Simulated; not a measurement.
Reaction (formal exchange of groups at a B–Sn bond): `O[BH][SnH2][OH]` + `N#COC=O` → `N#COBO` + `O=[CH][SnH2][OH]`

Gas-phase electronic energies from the program, PBE0-D4/def2-TZVP geometries. CBS: MP2 limit from def2 TZ/QZ plus the TZ coupled-cluster correction, frozen cores. Functionals use def2-TZVPP. def2 core potentials past Kr. For Sn outer-core shells are correlated without core-valence functions, which leaves a few kJ/mol of doubt a bond. Each species was taken in one conformer, which may not be the lowest.

Question: Is it downhill or uphill in electronic energy at CCSD(T)/CBS, and by how much? (Estimate.)

Answer: Computed: Downhill: ΔE = -114.1 kJ/mol.

Question: What do these levels give: BLYP-D4, r2SCAN-D4, r2SCAN0-D4, PBE, HF/def2-TZVPP, MP2/def2-TZVPP? (An estimate is asked.)

Answer: Computed: BLYP-D4 -111.6, r2SCAN-D4 -110.8, r2SCAN0-D4 -112.9, PBE -102.2, HF/def2-TZVPP -124.3, MP2/def2-TZVPP -110.2 kJ/mol.

Question: What do rigid-rotor, harmonic-oscillator terms from PBE0-D4/def2-TZVP frequencies (298.15 K, 1 bar) make of the CCSD(T)/CBS value? (Best estimate.)

Answer: Computed: ΔZPE = -1.1 kJ/mol, ΔH = -115.4 kJ/mol, ΔS = -8 J/(mol·K), ΔG = -113.2 kJ/mol.

Largest T1 diagnostic among the species: 0.017.

In def2-TZVPP, CCSD(T) changes the Hartree–Fock value by +13.1 kJ/mol (the triples alone add +2.4 kJ/mol) and MP2 changes it by +14.1 kJ/mol. From PBE to PBE0 (25 % exact exchange), in def2-TZVPP and without D4, ΔE moves by −4.5 kJ/mol. At CCSD(T), def2-SVP lies +8.9 kJ/mol from the extrapolated value and def2-TZVPP +2.9 kJ/mol.

Wall-clock times of runs on species here (6 to 9 atoms): BLYP-D4/def2-TZVPP single point (4 runs), 1.5 to 2.7 s each; CCSD(T)/def2-SVP single point (4 runs), 2.5 to 6.5 s each; PBE0-D4/def2-TZVP relaxation (4 runs), 19 to 31 s each; PBE0-D4/def2-TZVP vibrational analysis (4 runs), 63 s to 2.3 min each. They ran on 2 to 4 threads of various Arm Neoverse and Intel Xeon processors. The hosts were shared with other jobs. The program was a development build.
